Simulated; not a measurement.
The magnesium ion Mg4+, configuration [He] 2p4 3s2 (not the ground configuration).

Calculated with a radial shooting solver on a logarithmic mesh with Libxc functionals: scalar-relativistic Kohn-Sham, exchange-only PBE, spin-polarised, spherical densities, point nucleus; open shells are filled with parallel spins first.

Energy parts (eV):
total: -4981.626
kinetic: 4996.858
electron-nucleus: -11138.656
Hartree: 1497.078
exchange: -336.905

Orbitals (lengths in bohr, moments of r in powers of bohr; r(max) is where P^2 peaks):
orbital  occ.  eigenvalue (eV)   r(max)    <r^2>
1s up       1        -1410.020  0.08498  0.02290
1s down     1        -1406.667  0.08489  0.02278
2s up       0        -194.8448   0.5110   0.4468
2s down     0        -185.8194   0.5148   0.4613
2p up       3        -165.4476   0.4280   0.3843
2p down     1        -155.8534   0.4317   0.4016
3s up       1         -55.6973    1.556    3.327
3s down     1         -54.7514    1.585    3.440
3p up       0         -47.9875    1.587    3.580
3p down     0         -47.0532    1.624    3.731

The highest occupied level is 3s down at -54.751 eV. The configuration is held as typed, so some empty levels lie below it. Summed over all electrons, <r^2> = 8.367 bohr^2, which gives a Langevin (diamagnetic) susceptibility term of -6.63 x 10^-6 cm^3/mol. The density falls to 0.001 e/bohr^3 at r = 3.11 bohr. Spin moment in Bohr magnetons: 2.

Time and hardware: the calculation behind this took 0.08 s of wall time on one thread (processor not recorded).
